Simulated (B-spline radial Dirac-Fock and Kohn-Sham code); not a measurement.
# Elastic scattering of 100 keV electrons by the free oganesson atom

Model: relativistic (Dirac) partial waves in the static field of the Dirac-Fock atom with Furness-McCarthy exchange, without polarisation or absorption potentials. Program: a radial finite-basis atomic code.

The run's input, task.json:

```json
{"items": [{
  "Z": 118,
  "q": 0,
  "cfg": [[1, 0, 2], [2, 0, 2], [2, 1, 6], [3, 0, 2], [3, 1, 6], [3, 2, 10], [4, 0, 2], [4, 1, 6], [4, 2, 10], [4, 3, 14], [5, 0, 2], [5, 1, 6], [5, 2, 10], [5, 3, 14], [6, 0, 2], [6, 1, 6], [6, 2, 10], [7, 0, 2], [7, 1, 6]],
  "A": 295,
  "rrms": 6.1352,
  "do": "elastic",
  "energies": [[100000, 0]],
  "theta": [0, 1, 2, 3, 5, 7, 10, 15, 20, 25, 30, 40, 50, 60, 70, 80, 90, 100, 110, 120, 130, 140, 150, 160, 170, 180]
}]}
```

Run with: `python xray2_run.py task.json out`

| θ (°) | dσ/dΩ (Å²/sr) | Sherman function |
| --- | --- | --- |
| 0 | 329 | 0.000 |
| 1 | 78.0 | 0.000 |
| 2 | 16.4 | 0.000 |
| 3 | 5.30 | 0.000 |
| 5 | 1.11 | 0.001 |
| 7 | 0.386 | 0.001 |
| 10 | 0.124 | 0.001 |
| 15 | 0.0335 | -0.003 |
| 20 | 0.0134 | -0.011 |
| 25 | 0.00628 | -0.019 |
| 30 | 0.00328 | -0.017 |
| 40 | 0.00111 | 0.041 |
| 50 | 0.000473 | 0.180 |
| 60 | 0.000255 | 0.302 |
| 70 | 0.000172 | 0.262 |
| 80 | 0.000137 | 0.051 |
| 90 | 0.000120 | -0.232 |
| 100 | 0.000111 | -0.491 |
| 110 | 0.000106 | -0.675 |
| 120 | 0.000104 | -0.767 |
| 130 | 0.000103 | -0.768 |
| 140 | 0.000103 | -0.694 |
| 150 | 0.000104 | -0.563 |
| 160 | 0.000104 | -0.395 |
| 170 | 0.000105 | -0.203 |
| 180 | 0.000105 | 0.000 |

Problem. What integrated cross sections go with this distribution?

Solution. The total elastic cross section is 0.371 Å², the first transport cross section 0.00282 Å² and the second, weighted with (3/2) sin²θ, 0.00545 Å². The mean deflection is ⟨1 − cos θ⟩ = 0.00758, and 0.18 % of the collisions scatter beyond 90°.

On this grid of angles the cross section has a minimum near 130°.

Values without a named source are computed, but for edge energies of neutral atoms, which are taken from tables.
